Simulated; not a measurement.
Species: neutral americium. Configuration: [Rn] 5f7 6d0.5 7s1.5 (fractional occupations, a model configuration).

Method: Dirac Kohn-Sham, PBEsol, spin-unpolarised, spherical densities, finite nucleus; open shells are shared between the two j in proportion to 2j + 1; Fermi nuclear charge, rms radius 5.9048 fm; computed with a radial shooting solver on a logarithmic mesh with Libxc functionals.

Energy parts (eV):
total: -829639.03
kinetic: 1032548.32
electron-nucleus: -2156855.29
Hartree: 308294.77
exchange-correlation: -13626.82

Orbitals (lengths in bohr, moments of r in powers of bohr):
orbital,occ.,eigenvalue (eV),<1/r>
1s1/2,2,-125037.7,129.7
2s1/2,2,-23641.44,33.05
2p1/2,2,-22853.14,33.07
2p3/2,4,-18361.35,23.65
3s1/2,2,-6028.244,11.99
3p1/2,2,-5662.159,11.91
3p3/2,4,-4618.572,9.415
3d3/2,4,-4033.590,9.320
3d5/2,6,-3825.606,8.833
4s1/2,2,-1562.921,5.145
4p1/2,2,-1394.995,5.040
4p3/2,4,-1118.417,4.182
4d3/2,4,-849.8889,4.006
4d5/2,6,-799.5417,3.835
4f5/2,6,-445.9672,3.581
4f7/2,8,-432.4834,3.517
5s1/2,2,-350.4667,2.308
5p1/2,2,-283.3737,2.198
5p3/2,4,-215.2071,1.875
5d3/2,4,-116.4833,1.653
5d5/2,6,-106.3324,1.587
6s1/2,2,-50.2253,0.9629
6p1/2,2,-30.7788,0.8491
6p3/2,4,-20.1895,0.7066
7s1/2,1.5,-3.8325,0.3057
5f5/2,3,-2.8997,1.024
5f7/2,4,-1.7485,0.9848
6d3/2,0.2,-1.3725,0.3774
6d5/2,0.3,-0.9775,0.3404

The highest occupied level is 6d5/2 at -0.977 eV. The electron density at the nucleus is 7.871e+06 e/bohr^3.

Timing: the calculation behind this needed 0.33 s on one thread (processor not recorded).
